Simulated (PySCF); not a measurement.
Job file and geometry (Å, from GFN2-xTB) of an NMR shielding run on `C=C[B](F)[GeH3]`, C2H6BFGe, GIAO PBE0/pcSseg-1 NMR shielding, non-relativistic, gas phase in PySCF 2.14.0, density-fitted response routines; density fitting, a coarse starting grid and PySCF grid level 2 are the driver's defaults:

```
$ OMP_NUM_THREADS=1 python probes_run.py task.json out

{"job": {"kind": "nmr", "xc": "PBE0", "basis": "pcSseg-1"}, "charge": 0, "multiplicity": 1}
C     -1.707707     0.699620     0.388829
C     -1.378706    -0.513759    -0.052035
B      0.080222    -0.951924    -0.327205
F      0.273844    -2.180014    -0.781930
Ge     1.747026     0.175363    -0.084771
H     -2.726773     0.998783     0.579634
H     -0.949805     1.446663     0.576327
H     -2.178050    -1.227233    -0.225085
H      1.657167     1.355301     0.831125
H      2.930607    -0.581045     0.423901
H      2.257601     0.780916    -1.354754
```

Problem. What does the program print?

Solution. 
```
coarse grid: 43088 points
cycle   1  E = -2280.7296047046  dE = -2.623e-01  |g| = 9.326e-01  |ddm| = 3.032e+00
cycle   2  E = -2280.6812085025  dE =  4.840e-02  |g| = 1.042e+00  |ddm| = 9.812e-01
cycle   3  E = -2280.7979678180  dE = -1.168e-01  |g| = 1.670e-01  |ddm| = 6.870e-01
cycle   4  E = -2280.8019244446  dE = -3.957e-03  |g| = 5.531e-02  |ddm| = 1.314e-01
cycle   5  E = -2280.8023555247  dE = -4.311e-04  |g| = 7.173e-03  |ddm| = 4.239e-02
cycle   6  E = -2280.8023644791  dE = -8.954e-06  |g| = 4.157e-03  |ddm| = 9.590e-03
cycle   7  E = -2280.8023688931  dE = -4.414e-06  |g| = 6.198e-04  |ddm| = 3.382e-03
final grid: 90504 points
cycle   8  E = -2280.8024088900  dE =  2.542e-08  |g| = 8.664e-04  |ddm| = 1.484e-03
cycle   9  E = -2280.8024086883  dE =  2.017e-07  |g| = 1.321e-03  |ddm| = 1.525e-03
cycle  10  E = -2280.8024090272  dE = -3.389e-07  |g| = 1.361e-04  |ddm| = 8.969e-04
cycle  11  E = -2280.8024090316  dE = -4.372e-09  |g| = 1.941e-05  |ddm| = 1.303e-04
cycle  12  E = -2280.8024090317  dE = -8.913e-11  |g| = 3.715e-06  |ddm| = 2.060e-05
converged SCF energy = -2280.8024090317

GIAO shielding tensors (ppm)
atom      isotropic    diamagn.    paramagn.     s11        s22        s33       span
  0 C       24.446     256.165    -231.718   -109.158     16.225    166.272    275.430
  1 C       36.996     259.480    -222.484    -77.454     20.781    167.662    245.115
  2 B       37.708     189.815    -152.107    -25.508     60.716     77.917    103.426
  3 F      142.817     467.067    -324.251    -95.974     52.255    472.169    568.143
  4 Ge    1741.268    2757.881   -1016.612   1704.533   1751.551   1767.722     63.189
  5 H       24.429      28.933      -4.504     21.668     24.552     27.068      5.400
  6 H       24.620      32.762      -8.142     20.870     23.794     29.195      8.325
  7 H       24.907      30.353      -5.446     22.304     24.687     27.730      5.426
  8 H       28.586      30.344      -1.758     21.632     23.872     40.254     18.622
  9 H       28.925      29.462      -0.536     22.406     23.332     41.038     18.632
 10 H       28.782      29.572      -0.790     22.697     23.001     40.647     17.951
```

Relativistic effects, spin–orbit coupling among them, are left out; they matter for Ge and for the light atoms bonded to it.

Size and cost of the density-fitted run: 139 basis functions, 13 s wall time on 1 thread of an Arm Neoverse V2, shared host; peak memory 0.65 GiB.
